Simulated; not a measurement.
Pu XXIII, 72 electrons, occupied as [Xe] 4f14 5d4.

All-electron calculation, Dirac Kohn-Sham, exchange-only PBE, spin-unpolarised, spherical densities, finite nucleus; open shells fill j = l - 1/2 first; Fermi nuclear charge, rms radius 5.8948 fm. Program: a radial shooting solver on a logarithmic mesh with Libxc functionals.

Energy parts (Ry):
part                    energy
total              -58984.2262
kinetic             73065.1916
electron-nucleus  -150265.5200
Hartree             19162.7227
exchange             -946.6205

Orbitals (lengths in bohr, moments of r in powers of bohr; <r^-3> diverges for s and p1/2; r(max) is where P^2 peaks):
| orbital | occ. | eigenvalue (Ry) | <r^2> | <r^-3> | <r^4> | r(max) |
|---|---|---|---|---|---|---|
| 1s1/2 | 2 | -8995.138 | 0.0002466 | - | 1.750e-07 | 0.007818 |
| 2s1/2 | 2 | -1724.417 | 0.003617 | - | 0.00002347 | 0.04699 |
| 2p1/2 | 2 | -1667.375 | 0.002477 | - | 0.00001330 | 0.03331 |
| 2p3/2 | 4 | -1354.167 | 0.003638 | 38230 | 0.00002604 | 0.04250 |
| 3s1/2 | 2 | -465.8903 | 0.02339 | - | 0.0008319 | 0.1327 |
| 3p1/2 | 2 | -439.5020 | 0.02094 | - | 0.0007010 | 0.1226 |
| 3p3/2 | 4 | -366.8425 | 0.02701 | 9584 | 0.001142 | 0.1408 |
| 3d3/2 | 4 | -324.6730 | 0.02020 | 1710 | 0.0007180 | 0.1081 |
| 3d5/2 | 6 | -310.0917 | 0.02181 | 1299 | 0.0008247 | 0.1129 |
| 4s1/2 | 2 | -146.9041 | 0.1074 | - | 0.01650 | 0.2946 |
| 4p1/2 | 2 | -134.8365 | 0.1066 | - | 0.01664 | 0.2901 |
| 4p3/2 | 4 | -115.5327 | 0.1331 | 2583 | 0.02570 | 0.3250 |
| 4d3/2 | 4 | -96.21724 | 0.1311 | 435.8 | 0.02632 | 0.3121 |
| 4d5/2 | 6 | -92.66788 | 0.1393 | 322.3 | 0.02959 | 0.3219 |
| 4f5/2 | 6 | -67.27915 | 0.1292 | 81.41 | 0.02897 | 0.2715 |
| 4f7/2 | 8 | -66.32416 | 0.1330 | 76.03 | 0.03059 | 0.2758 |
| 5s1/2 | 2 | -59.03748 | 0.4252 | - | 0.2478 | 0.5993 |
| 5p1/2 | 2 | -54.06515 | 0.4499 | - | 0.2803 | 0.6122 |
| 5p3/2 | 4 | -48.74360 | 0.5415 | 727.6 | 0.4032 | 0.6758 |
| 5d3/2 | 4 | -41.07583 | 0.6134 | 113.7 | 0.5282 | 0.7093 |
| 5d5/2 | 0 | -40.15455 | 0.6422 | 84.72 | 0.5777 | 0.7273 |
| 6s1/2 | 0 | -31.51035 | 1.321 | - | 2.311 | 1.103 |
| 6p1/2 | 0 | -29.32711 | 1.423 | - | 2.692 | 1.145 |
| 6p3/2 | 0 | -27.28368 | 1.637 | 286.9 | 3.551 | 1.237 |

The highest occupied level is 5d3/2 at -558.87 eV. The electron density at the nucleus is 7.244e+06 e/bohr^3. The density falls to 0.001 e/bohr^3 at r = 1.68 bohr.

The calculation behind this needed 0.19 s (wall time) on one thread (processor not recorded).
